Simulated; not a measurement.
Program: an electronic-structure code. Geometries: PBE0-D4/def2-TZVP. ΔE: electronic, gas phase. CBS: MP2 limit from def2 TZ/QZ plus the TZ coupled-cluster correction, frozen cores. This one scheme is used for every species. DFT in def2-TZVPP. HSE06 is defined as in plane-wave codes. Each species was taken in one conformer, which may not be the lowest.

`CNCF` + `OBF` → `FBOCF` + CH₃NH₂  (substitution at a C–N bond)

Task: Is it downhill or uphill in electronic energy at CCSD(T)/CBS, and by how much? (Best estimate.)

Result: Computed: Uphill: ΔE = +41.2 kJ/mol.

Task: What do these levels give: r2SCAN-D4, HSE06-D4, r2SCAN0, CCSD(T)/def2-SVP, HF/def2-TZVPP, SCS-MP2/def2-TZVPP? (Estimate.)

Result: The calculation gave: r2SCAN-D4 41.7, HSE06-D4 41.7, r2SCAN0 40.5, CCSD(T)/def2-SVP 43.5, HF/def2-TZVPP 30.1, SCS-MP2/def2-TZVPP 39.7 kJ/mol.

Largest T1 diagnostic among the species: 0.013.

In def2-TZVPP, CCSD(T) changes the Hartree–Fock value by +9.4 kJ/mol (the triples alone add +1.2 kJ/mol) and MP2 changes it by +13.5 kJ/mol. Leaving LDA and LC-ωPBE aside and taking each functional with its dispersion term where it has one, the values, not all of them listed here, spread over 6.3 kJ/mol, from B97M-V to revPBE-D4. LDA lies +5.3 kJ/mol from PBE without D4.

Wall-clock times of runs on species here (5 to 10 atoms): revPBE-D4/def2-TZVPP single point (4 runs), 0.85 to 3.4 s each; PBE0-D4/def2-TZVP vibrational analysis (4 runs), 25 s to 2.9 min each. They ran on 2 threads of AMD EPYC 7B13 or Arm Neoverse N1 (where recorded). Some hosts were shared, and the program was a development build.
